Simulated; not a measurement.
All-electron atom: the scandium ion Sc2+ in [Ar] 3d1 (the NIST ground configuration). Method: non-relativistic Kohn-Sham, PBE, spin-polarised, spherical densities, point nucleus; open shells are filled with parallel spins first; computed with a radial shooting solver on a logarithmic mesh with Libxc functionals.

Unscreened Slater integrals over Kohn-Sham orbitals (cm^-1). They are taken over the spin-up orbitals. Empty in this configuration: 4s.

F0(3d,3d): 130070
F2(3d,3d): 59769
F4(3d,3d): 37106
F0(3d,3p): 146900
F2(3d,3p): 68574
G1(3d,3p): 85681
G3(3d,3p): 51283
F0(3d,3s): 151220
G2(3d,3s): 64164
F0(3d,2p): 183730
F2(3d,2p): 28588
G1(3d,2p): 18912
G3(3d,2p): 10679
F0(3d,4s): 77899
G2(3d,4s): 13543
F0(3p,3p): 170330
F2(3p,3p): 85593
F0(3p,3s): 176340
G1(3p,3s): 117290
F0(3p,2p): 231860
F2(3p,2p): 43580
G0(3p,2p): 17080
G2(3p,2p): 17600
F0(3p,4s): 81106
G1(3p,4s): 6241.7
F0(3s,3s): 183050
F0(3s,2p): 243560
G1(3s,2p): 19336
F0(3s,4s): 81750
G0(3s,4s): 4357.0
F0(2p,2p): 650560
F2(2p,2p): 304820
F0(2p,4s): 88501
G1(2p,4s): 2271.0
F0(4s,4s): 64041

Derived for the open shells (J is the average intra-shell exchange parameter used in DFT+U). 3d: Racah B = F2/49 - 5 F4/441 = 799.1 cm^-1, C = 35 F4/441 = 2945 cm^-1, C/B = 3.69, F4/F2 = 0.621, J = (F2 + F4)/14 = 6920 cm^-1.

Cost: the calculation behind this took 0.17 s of wall time on one thread (processor not recorded).
